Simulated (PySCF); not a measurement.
Lowest empty level (eV) of eight silicon and germanium compounds: PBE beside HF, computed with PySCF for isolated molecules in the bases named; differences from unrounded values. The eight are the first of their class met in an unordered collection, after screening for sound electronic states; none was chosen by its value. Each molecule has one DFT geometry for both levels.

```
molecule                                                                  basis    HF    PBE  difference
--------------------------------------------------------------------  ---------  ----  -----  ----------
Se(NH2)(OSiH3) (H₅NOSeSi), SMILES N[Se]O[SiH3]                        def2-TZVP  2.66      ?           ?
C₃H₄FNSi, SMILES N#C/C=C\[SiH2]F                                      def2-TZVP  1.42      ?           ?
C₄H₁₁FSi, SMILES C(C)(C)C[SiH2]F                                      def2-TZVP  3.44  -0.46       -3.90
Si(F)(Cl)2(OMe) (CH₃Cl₂FOSi), SMILES CO[Si](F)(Cl)Cl                  def2-TZVP  3.81  -0.90       -4.72
C₃H₄F₂Si, SMILES FC(F)C#C[SiH3]                                       def2-TZVP  2.77  -1.89       -4.66
C3H9NSi, SMILES C=CN(C)[SiH3]                                         def2-TZVP  3.48      ?           ?
C2H4ClFOSi, SMILES Cl[Si@H](F)C(C)=O                                  def2-TZVP  2.26  -2.92       -5.18
chloro(chlorosilyloxy)silane (Cl₂H₄OSi₂), SMILES [SiH2](Cl)O[SiH2]Cl  def2-TZVP  3.13  -0.98       -4.11
```

**Question.** What belongs in the gaps? (Estimate from the structure and the level; the computed values follow.)

**Answer.** 
- Se(NH2)(OSiH3) (H₅NOSeSi), SMILES N[Se]O[SiH3], PBE: -1.90
- Se(NH2)(OSiH3) (H₅NOSeSi), SMILES N[Se]O[SiH3], difference: -4.56
- C3H9NSi, SMILES C=CN(C)[SiH3], PBE: -0.42
- C3H9NSi, SMILES C=CN(C)[SiH3], difference: -3.89
- C₃H₄FNSi, SMILES N#C/C=C\[SiH2]F, PBE: -3.19
- C₃H₄FNSi, SMILES N#C/C=C\[SiH2]F, difference: -4.61

PBE lies below HF in 8 and above it in 0 of the eight; the mean signed difference is -4.45 and the largest -5.18 eV.
